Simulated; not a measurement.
Two isomers of CH7NOSi2: A = `C=N[SiH2][SiH2]O`, B = `N=C(O)[SiH2][SiH3]`.

Computed with an electronic-structure code on PBE0-D4/def2-TZVP structures; ΔE is electronic, products minus reactants. CBS: MP2 limit from def2 TZ/QZ plus the TZ coupled-cluster correction, frozen cores. Functionals use def2-TZVPP. B3LYP here is the variant with VWN-RPA as its local correlation; programs differ in this. One conformer a species, not always the lowest.

Problem. Which isomer does CCSD(T)/CBS put lower? Give the gap. (Estimate.)

Solution. The calculation gave: A, by 122.7 kJ/mol.

Problem. Give E(B) − E(A) in kJ/mol with PBE0-D4, B3LYP, CCSD/def2-TZVPP, B3LYP-D4, CCSD(T)/def2-TZVPP, PBE-D4, MP2/def2-TZVPP. (Best estimate.)

Solution. Computed: PBE0-D4 103.3, B3LYP 115.6, CCSD/def2-TZVPP 122.4, B3LYP-D4 116.9, CCSD(T)/def2-TZVPP 118.5, PBE-D4 95.0, MP2/def2-TZVPP 125.9. None reverses the order clearly.

Largest T1 diagnostic: 0.015.

In def2-TZVPP, CCSD(T) changes the Hartree–Fock value by −15.4 kJ/mol (the triples alone add −3.8 kJ/mol) and MP2 changes it by −8.1 kJ/mol. From PBE to PBE0 (25 % exact exchange), in def2-TZVPP and without D4, E(B) − E(A) moves by +8.4 kJ/mol.

Wall-clock times of runs on species here (12 atoms): PBE-D4/def2-TZVPP single point (2 runs), 2.8 to 2.9 s each; CCSD(T)/def2-TZVPP single point (2 runs), 3.3 min each. They ran on 4 threads of Arm Neoverse V1 or Arm Neoverse V2. The hosts were shared, and the program was a development build.
